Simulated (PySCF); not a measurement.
Compound: C3H3FO3.
Structure used (GFN2-xTB), in Å, numbered top down from 1:
```
atom  x, y, z in Å
O1     2.6536   -0.4348    0.1467
C2     1.4976   -0.2244    0.0561
O3     0.9196    0.9839    0.0892
C4    -0.4772    0.8751   -0.0771
C5    -0.7156   -0.6476   -0.0699
F6    -1.3151   -1.0204    1.1031
O7     0.5510   -1.1920   -0.1349
H8    -0.7710    1.3430   -1.0203
H9    -0.9860    1.3572    0.7610
H10   -1.3479   -1.0351   -0.8764
```

Computed with PBE0/def2-SVPD in PySCF (dipole) on a GFN2-xTB geometry, gas phase.

Take the most abundant isotopes and a rigid rotor. 

What are A, B and C (cm⁻¹)?

Ia = 88.71, Ib = 210.58, Ic = 265.90 u·Å²; 505379 MHz·u·Å²/I gives 5697, 2400 and 1901 MHz, that is A = 0.19003, B = 0.08005, C = 0.06340 cm⁻¹.

What kind of rotor is it?

An asymmetric top: κ = (2 × 2400 − 5697 − 1901)/(5697 − 1901) = -0.74.

What does the inertial defect say?

Not planar: Δ = Ic − Ia − Ib = -33.38 u·Å². For a rigid frame Δ = −2 Σ m c², so Σ m c² = 16.69 u·Å² lies off the ab plane: 3.54 from hydrogen and 13.15 from heavier atoms. The atom farthest from that plane is 1.41 Å away.

Give the other two planar moments, Paa and Pbb, and the rms extents of the mass along the axes.

Paa = Σ m a² = (Ib + Ic − Ia)/2 = 193.89 and Pbb = Σ m b² = (Ia + Ic − Ib)/2 = 72.02 u·Å². With the mass M = 106.01 u, the rms extents √(P/M) along a, b and c are 1.35, 0.82, 0.40 Å.

Predict some low-J microwave lines.

The dipole components are |μa| = 3.45 D, |μb| = 2.62 D, |μc| = 1.87 D. The squared components, which scale the intensities, stand as 1.00 : 0.58 : 0.29 (a : b : c). Some lines, for components of 0.1 D or more:

```csv
type,branch,"J(Ka,Kc)",MHz,lower level (cm⁻¹)
a,Q,"1(1,0) ← 1(1,1)",499,0.253
c,Q,"3(1,3) ← 3(0,3)",2276,0.852
b,Q,"2(1,1) ← 2(0,2)",4348,0.429
b,R,"2(0,2) ← 1(1,1)",5251,0.253
a,R,"2(0,2) ← 1(0,1)",8549,0.143
b,R,"4(1,3) ← 3(2,2)",8908,1.334
b,Q,"4(2,2) ← 4(1,3)",9006,1.631
b,Q,"2(2,1) ← 2(1,2)",11389,0.524
a,R,"3(1,3) ← 2(1,2)",12121,0.524
a,R,"3(2,2) ← 2(2,1)",12902,0.904
b,Q,"4(2,3) ← 4(1,4)",13223,1.465
c,Q,"4(3,2) ← 4(2,2)",17149,1.931
a,R,"4(2,3) ← 3(2,2)",17161,1.334
c,Q,"3(3,1) ← 3(2,1)",17506,1.343
c,R,"3(1,2) ← 2(0,2)",17964,0.429
b,R,"4(1,4) ← 3(0,3)",18385,0.852
c,R,"2(2,0) ← 1(1,0)",19044,0.270
b,R,"3(3,1) ← 2(2,0)",30615,0.905
c,R,"3(3,0) ← 2(2,0)",30618,0.905
```

Estimate the classical rotational partition function at 100 K, 200 K and 298.15 K.

Point group C1, symmetry number σ = 1; q = (√π/σ)·√((kT/h)³/(ABC)), k/h = 20836.6 MHz/K: 33100 at 100 K, 93500 at 200 K, 170000 at 298.15 K.

Whether it is a minimum is left open (no frequencies). Zero-point vibration and centrifugal distortion are left out.

The TDDFT PBE0/def2-SVPD run behind this (10 atoms in its input) took 38 s (wall time) on one thread (processor not recorded).
